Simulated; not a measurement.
Reaction (formal exchange of groups at the Se–Ga bond): `C[Se][GaH][F]` + `BCl` → `C[Se]BCl` + `[F][GaH2]`

Calculated with an electronic-structure code (gas phase, PBE0-D4/def2-TZVP geometries, no zero-point term in ΔE). CCSD(T)/CBS adds triple-zeta CCSD(T) − MP2 to the extrapolated MP2 energy (def2 sets, frozen cores). This one scheme is used for every species. DFT in def2-TZVPP. B3LYP here is the variant with VWN-RPA as its local correlation; programs differ in this. HSE06 is defined as in plane-wave codes. For Ga, Se outer-core shells are correlated without core-valence functions, which leaves a few kJ/mol of doubt a bond. Scalar relativity is left out up to krypton. One conformer a species, not always the lowest.

`C[Se][GaH][F]`:

Cartesian coordinates in Å:
```
C -0.189 1.409 0.114
Se 0.203 0.262 -1.432
Ga 0.267 -1.753 -0.337
F -0.037 -1.592 1.393
H 0.618 2.131 0.207
H -0.262 0.806 1.015
H -1.131 1.918 -0.078
H 0.530 -3.180 -0.882
```

`BCl`:

Cartesian coordinates in Å:
```
B -0.086 -0.011 0.126
Cl 0.887 0.114 -1.303
H -1.200 -0.413 0.013
H 0.399 0.310 1.164
```

`C[Se]BCl`:

```xyz
8

C    -0.059    0.987   -0.953
Se    1.208   -0.267   -0.160
B     0.070   -1.135    1.095
Cl    0.713   -2.397    2.115
H    -0.129    0.784   -2.020
H    -1.030    0.855   -0.481
H     0.304    1.999   -0.789
H    -1.077   -0.827    1.194
```

`[F][GaH2]`:

```xyz
4

F     0.485    1.458   -0.553
Ga   -0.037   -0.112    0.043
H     1.113   -1.152    0.164
H    -1.561   -0.193    0.346
```

| level | ΔE (kJ/mol) | difference from CCSD(T)/CBS |
| --- | --- | --- |
| revPBE-D4 | 16.1 | -10.6 |
| B3LYP-D4 | 27.5 | 0.8 |
| r2SCAN0-D4 | 25.6 | -1.1 |
| HSE06-D4 | 22.4 | -4.3 |
| CAM-B3LYP-D4 | 26.3 | -0.4 |
| PBE | 17.8 | -8.9 |
| PBE0 | 22.2 | -4.5 |
| r2SCANh | 23.7 | -3.0 |
| r2SCAN0 | 25.6 | -1.1 |
| HSE06 | 22.2 | -4.5 |
| LC-ωPBE | 20.8 | -5.9 |
| HF/def2-SVP | 38.9 | 12.2 |
| MP2/def2-TZVPP | 22.9 | -3.8 |
| SCS-MP2/def2-TZVPP | 25.7 | -1.0 |
| CCSD/def2-TZVPP | 27.4 | 0.7 |
| CCSD/CBS(def2) | 29.2 | 2.5 |
| CCSD(T)/CBS | 26.7 | 0 |

Largest T1 diagnostic among the species: 0.014.

From BLYP to BHLYP (50 % exact exchange), in def2-TZVPP and without D4, ΔE moves by +7.7 kJ/mol. Leaving LDA and LC-ωPBE aside and taking each functional with its dispersion term where it has one, the values, not all of them listed here, spread over 22.4 kJ/mol, from B97M-V to BHLYP-D4. LDA lies −7.2 kJ/mol from PBE without D4.

CCSD(T)/CBS has its own doubt, a few kJ/mol and more with outer-core shells, so smaller differences from it don't rank the levels.

Wall times of runs on species here (4 to 8 atoms): HSE06-D4/def2-TZVPP single point, 0.65 s on 2 threads; LC-wPBE/def2-TZVPP single point (3 runs), 1.9 to 2.9 s each on 2 to 4 threads; PBE0-D4/def2-TZVPP single point (4 runs), 0.55 to 3.6 s each on 2 to 4 threads; B3LYP-D4/def2-TZVPP single point (4 runs), 0.7 to 4.9 s each on 2 to 4 threads; B97M-V/def2-TZVPP single point (4 runs), 1.7 to 9.5 s each on 2 to 4 threads; PBE0-D4/def2-TZVP vibrational analysis (4 runs), 3.1 s to 2.2 min each on 2 to 4 threads. The processor was Arm Neoverse V1 (where recorded). Some hosts were shared with other jobs. The program was a development build.
